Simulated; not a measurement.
A set of 12 reactions (hydrogenolysis), with CCSD(T)/CBS values in kJ/mol:

```
                                                  reaction     ΔE
 `O[SiH](O)N[SiH](Cl)Cl` + H₂ → `O[SiH](O)N[SiH2]Cl` + HCl   82.4
             `C[CH2][Mg][OH]` + H₂ → `[CH3][Mg][OH]` + CH₄  -92.1
`C#[C][Ga]([NH2])[SiH3]` + H₂ → `[NH2][GaH][SiH3]` + `C#C`   26.9
                            `CBC(C)Cl` + H₂ → `CBCC` + HCl  -65.9
                 `CB(F)[SiH2]O` + H₂ → `CB(F)[SiH3]` + H₂O   55.9
                           `CBC(C)Cl` + H₂ → `CCCl` + `BC`   -6.4
             `N[SiH2][SiH2]F` + H₂ → `N[SiH2][SiH3]` + H–F   97.3
                     `FCOC(F)(F)F` + H₂ → `FCOC(F)F` + H–F  -57.9
                       `CSC([SiH3])S` + H₂ → `CSCS` + SiH₄  -28.9
       `C#[C][GeH2][SbH2]` + H₂ → `C#[C][GeH3]` + `[SbH3]`   35.7
            `C[SiH](Cl)N=C=O` + H₂ → `O=C=N[SiH2]Cl` + CH₄  -11.0
              `CO[Si](F)(F)SC` + H₂ → `CO[SiH](F)SC` + H–F  131.7
```

Isolated molecules relaxed with PBE0-D4/def2-TZVP; ΔE leaves out vibrations. CCSD(T)/CBS is the MP2 limit (def2-TZVPP, def2-QZVPP) plus CCSD(T) − MP2 in def2-TZVPP, frozen cores. This one scheme is used for every species. Functionals use def2-TZVPP. B3LYP here is the variant with VWN-RPA as its local correlation; programs differ in this. def2 core potentials past Kr. For Ga, Ge, Mg, Sb outer-core shells are correlated without core-valence functions, which leaves a few kJ/mol of doubt a bond. Scalar relativity is left out up to krypton. One conformer a species, not always the lowest. Close contacts that the SMILES don't draw, and that count in the energies: Cl···B 2.30 Å in `CBC(C)Cl`.

(1) Give the mean, mean absolute and largest difference (level minus CCSD(T)/CBS, kJ/mol) for: PBE0-D4, B3LYP-D4, ωB97X-V, ωB97M-V, B2PLYP, PBE, PBE0, B3LYP, HF/def2-TZVPP, CCSD(T)/def2-TZVPP, HF/def2-QZVPP, MP2/def2-QZVPP, MP2/CBS(def2), CCSD/CBS(def2). (Best estimate.)

The largest T1 diagnostic in the set is 0.015, for `[NH2][GaH][SiH3]` (customary mark 0.02).

CCSD(T)/CBS is a level of theory with its own doubt, and the functionals carry their triple-zeta basis error, so these figures describe this set and don't rank the functionals.

Answers

(1) The calculation gave: 
```csv
level,mean,mean absolute,largest
PBE0-D4,-1.4,3.6,10.2
B3LYP-D4,-0.2,3.5,8.3
ωB97X-V,-1.5,5.2,16.0
ωB97M-V,0.5,4.0,15.4
B2PLYP,-3.7,6.0,-12.4
PBE,-3.5,5.8,10.1
PBE0,-6.0,7.5,-12.9
B3LYP,-8.5,10.0,-21.9
HF/def2-TZVPP,-17.4,20.1,-45.7
CCSD(T)/def2-TZVPP,-1.7,2.9,-9.0
HF/def2-QZVPP,-17.2,20.5,-46.3
MP2/def2-QZVPP,5.3,5.6,8.9
MP2/CBS(def2),6.0,6.7,12.9
CCSD/CBS(def2),-4.3,4.3,-9.1
```

Wall-clock times of runs on species here (2 to 13 atoms): PBE0-D4/def2-TZVPP single point (32 runs), 0.05 to 7.5 s each on 2 to 4 threads, plus one NVIDIA H100 GPU for 4 of the runs; wB97X-V/def2-TZVPP single point (32 runs), 0.15 to 15 s each on 2 to 4 threads, plus one NVIDIA H100 GPU for 4 of the runs; CCSD(T)/def2-TZVPP single point (32 runs), 0.1 s to 5.8 min each on 2 to 4 threads, plus one NVIDIA H100 GPU for 7 of the runs; PBE0-D4/def2-TZVP vibrational analysis (24 runs), 0.15 s to 3.7 min each on 2 to 4 threads, plus one NVIDIA H100 GPU for one of the runs. They ran on various AMD EPYC and Arm Neoverse processors (where recorded). Some hosts and some GPUs were shared, and the program was a development build.
